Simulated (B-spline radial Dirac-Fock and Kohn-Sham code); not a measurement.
# Pa: input and output of one calculation

ΔSCF core binding energies without Breit or QED terms, calculated with a radial atomic solver. Keys: rel is the Hamiltonian (dirac, or spin-free x2c and nr, where L3 and M5 stand for the whole 2p and 3d shells), method is hf or an exchange,correlation pair (spin-unpolarised, also for the hole states), nuc the nuclear model, radius_factor scales its radius, rmax is the box in bohr, h the logarithmic mesh step, order the B-spline order, points the quadrature points per cell, c_factor scales the speed of light, and damp, ndamp, maxit and tol steer the iteration. The run stops when the commutator error falls below 10·tol·max(1, Z/10), or the numerical noise floor, and the energy has settled to about 1e-8 Ha; the virial ratio is −V/T.

Input (task.json):

```json
{"items": [{"Z": 91, "q": 0, "cfg": [[1, 0, 2], [2, 0, 2], [2, 1, 6], [3, 0, 2], [3, 1, 6], [3, 2, 10], [4, 0, 2], [4, 1, 6], [4, 2, 10], [4, 3, 14], [5, 0, 2], [5, 1, 6], [5, 2, 10], [5, 3, 2], [6, 0, 2], [6, 1, 6], [6, 2, 1], [7, 0, 2]], "A": 231, "rrms": 5.6995, "do": "settings", "holes": ["K", "L3", "M5"],
  "settings": [{"rel": "dirac", "method": "hf", "nuc": "fermi", "radius_factor": 2.0, "rmax": 45.0, "h": 0.3, "order": 8, "points": 10, "c_factor": 1.0, "maxit": 60, "damp": 0.5, "ndamp": 3, "tol": 1e-08}]}]}
```

Command: `python xray2_run.py task.json out`

Ground-state iterations:

```
iter   energy (Ha)        error
   1   -27242.94810340  3.43e+00
   2   -27245.86058221  1.91e-01
   3   -27246.75431207  7.24e-02
   4   -27246.86244823  3.00e-02
   5   -27246.88020645  8.82e-03
   6   -27246.88292849  3.22e-03
   7   -27246.88326881  1.02e-03
   8   -27246.88333433  6.55e-04
   9   -27246.88336230  1.37e-04
  10   -27246.88336300  2.12e-05
  11   -27246.88336304  3.43e-06
  12   -27246.88336305  6.61e-07
```

The ground state converged in 12 iterations, with total energy -27246.88336 Ha, virial ratio 1.82673 and highest orbital energy -4.98 eV. ΔSCF binding energies: K (1s) 113015.3 eV, L3 (2p3/2) 16793.0 eV, M5 (3d5/2) 3453.7 eV.
